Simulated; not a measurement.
Results of a calculation; reference values are marked as such.
Og I, configuration [Rn] 5f14 6d10 7s2 7p5 7d1 (a chosen configuration; the ground configuration is not known). Level of theory: scalar-relativistic Kohn-Sham, PBE, spin-polarised, spherical densities, finite nucleus; open shells are filled with parallel spins first (spin-orbit coupling, left out, can overturn this in heavy ions); Fermi nuclear charge, rms radius 6.14 fm (estimated from 0.836 A^(1/3) + 0.57 fm) (a radial shooting solver on a logarithmic mesh with Libxc functionals). Some entries of the table are withheld. Estimate them.

orbital  occ.  eigenvalue (hartree)  <r^2> (bohr^2)
1s up       1             -8183.963       0.0001153
1s down     1             -8183.963       0.0001153
2s up       1             -1713.664        0.001664
2s down     1             -1713.664        0.001664
2p up       3             -1232.655        0.001858
2p down     3             -1232.654        0.001858
3s up       1             -465.8831         0.01098
3s down     1             -465.8828         0.01098
3p up       3             -338.5524         0.01390
3p down     3             -338.5521         0.01390
3d up       5             -269.9245         0.01202
3d down     5             -269.9242         0.01202
4s up       1             -137.3479         0.04896
4s down     1             -137.3475         0.04896
4p up       3             -96.26004         0.06463
4p down     3             -96.25962         0.06463
4d up       5             -70.22492         0.06998
4d down     5             -70.22448         0.06998
4f up       7             -47.17525         0.06240
4f down     7             -47.17482         0.06240
5s up       1             -38.11574          0.1851
5s down     1             -38.11492          0.1851
5p up       3             -24.24742          0.2563
5p down     3             -24.24668          0.2563
5d up       5             -14.55628          0.3238
5d down     5             -14.55539          0.3238
6s up       1              -8.30550          0.7161
6s down     1              -8.30347          0.7162
5f up       7              -5.85026          0.4301
5f down     7              -5.84908          0.4301
6p up       3              -4.27199             (1)
6p down     3              -4.27008             (2)
6d up       5              -1.48293           1.906
6d down     5              -1.47804           1.895
7s up       1              -1.17397           3.544
7s down     1              -1.15863           3.510
7p up       3              -0.39343           7.544
7p down     2              -0.36711           7.536
7d up       1              -0.02606           62.78

Answer. 
(1) 6p up <r^2> (bohr^2): 1.115
(2) 6p down <r^2> (bohr^2): 1.115

Timing: the calculation behind this took 0.41 s of wall time on one thread (processor not recorded).
